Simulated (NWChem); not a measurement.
System: BNH4F2; SMILES of its parts B(F)F.N

NWChem input:

```
start job
memory heap 200 mb stack 900 mb global 1100 mb
geometry units angstroms
  B      0.186227    -0.287980     0.335951
  H      0.878499    -1.068507     0.898456
  F      0.229872     0.988632     0.820979
  F     -1.096115    -0.700772     0.108132
  N      0.779913    -0.084746    -1.249670
  H      0.740853    -0.966061    -1.750254
  H      1.723529     0.285940    -1.221969
  H      0.149863     0.590041    -1.675996
end
basis spherical
  * library def2-svp
end
dft
  xc pbe0
  iterations 150
end
driver
  maxiter 120
end
task dft optimize
task dft freq
```

Excerpt of the output:

```
             Northwest Computational Chemistry Package (NWChem) 7.3.0
             --------------------------------------------------------

 CS  symmetry detected

                             Geometry "geometry" -> ""
                             -------------------------

 Output coordinates in angstroms (scale by  1.889725989 to convert to a.u.)

  No.       Tag          Charge          X              Y              Z
 ---- ---------------- ---------- -------------- -------------- --------------
    1 B                    5.0000     0.44372066     0.24160064     0.00000000
    2 H                    1.0000     1.62898637     0.24606936     0.00000000
    3 F                    9.0000    -0.14326442     0.73366404     1.13142362
    4 F                    9.0000    -0.14326442     0.73366404    -1.13142362
    5 N                    7.0000    -0.08976244    -1.37807731     0.00000000
    6 H                    1.0000     0.23209412    -1.84930312    -0.83848723
    7 H                    1.0000     0.23209412    -1.84930312     0.83848723
    8 H                    1.0000    -1.10468120    -1.31487795     0.00000000

 Effective nuclear repulsion energy (a.u.)     127.0098094543

      Symmetry information
      --------------------

 Group name             Cs
 Group number              2
 Group order               2
 No. of unique centers     6

                                Z-matrix (autoz)
                                --------

 Units are Angstrom for bonds and degrees for angles

[...]

      ----------------------
      Optimization converged
      ----------------------

  Step       Energy      Delta E   Gmax     Grms     Xrms     Xmax
  ---- ---------------- -------- -------- -------- -------- --------
@    6    -281.32698276 -8.3D-07  0.00010  0.00003  0.00065  0.00154
                                     ok       ok       ok       ok

                                Z-matrix (autoz)
                                --------

 Units are Angstrom for bonds and degrees for angles

[...]

 Rotational Constants
 --------------------
 A=   0.287750 cm-1  (  0.413999 K)
 B=   0.270561 cm-1  (  0.389268 K)
 C=   0.157531 cm-1  (  0.226647 K)

 Temperature                      =   298.15K
 frequency scaling parameter      =   1.0000

 Zero-Point correction to Energy  =   36.816 kcal/mol  (  0.058670 au)
 Thermal correction to Energy     =   39.930 kcal/mol  (  0.063632 au)
 Thermal correction to Enthalpy   =   40.522 kcal/mol  (  0.064576 au)

 Total Entropy                    =   70.314 cal/mol-K
   - Translational                =   38.509 cal/mol-K (mol. weight =  67.0405)
   - Rotational                   =   24.379 cal/mol-K (symmetry #  =        1)
   - Vibrational                  =    7.426 cal/mol-K

 Cv (constant volume heat capacity) =   16.039 cal/mol-K
   - Translational                  =    2.979 cal/mol-K
   - Rotational                     =    2.979 cal/mol-K
   - Vibrational                    =   10.080 cal/mol-K

[normal modes left out]

 ----------------------------------------------------------------------------
 Normal Eigenvalue ||           Projected Infra Red Intensities
  Mode   [cm**-1]  || [atomic units] [(debye/angs)**2] [(KM/mol)] [arbitrary]
 ------ ---------- || -------------- ----------------- ---------- -----------
    1       -0.000 ||    0.010106           0.233         9.852       1.585
    2       -0.000 ||    0.004158           0.096         4.053       0.652
    3        0.000 ||    0.017395           0.401        16.958       2.728
    4        0.000 ||    0.000223           0.005         0.217       0.035
    5        0.000 ||    0.003987           0.092         3.887       0.625
    6        0.000 ||    0.003984           0.092         3.884       0.625
    7      127.393 ||    0.000012           0.000         0.012       0.002
    8      285.516 ||    0.012907           0.298        12.582       2.024
    9      365.110 ||    0.007725           0.178         7.531       1.211
   10      487.579 ||    0.000923           0.021         0.900       0.145
   11      584.672 ||    0.041604           0.960        40.557       6.524
   12      783.683 ||    0.000913           0.021         0.890       0.143
   13      834.598 ||    0.104700           2.416       102.067      16.419
   14     1044.718 ||    0.072106           1.664        70.292      11.308
   15     1054.792 ||    0.013235           0.305        12.903       2.076
   16     1153.062 ||    0.233474           5.386       227.602      36.614
   17     1274.629 ||    0.191256           4.412       186.446      29.993
   18     1305.649 ||    0.334714           7.722       326.296      52.491
   19     1610.736 ||    0.024512           0.566        23.895       3.844
   20     1612.246 ||    0.023759           0.548        23.162       3.726
   21     2501.719 ||    0.295217           6.811       287.792      46.297
   22     3486.728 ||    0.013813           0.319        13.466       2.166
   23     3616.228 ||    0.056768           1.310        55.341       8.903
   24     3636.236 ||    0.062894           1.451        61.312       9.863
 ----------------------------------------------------------------------------
```

Level: PBE0/def2-SVP.
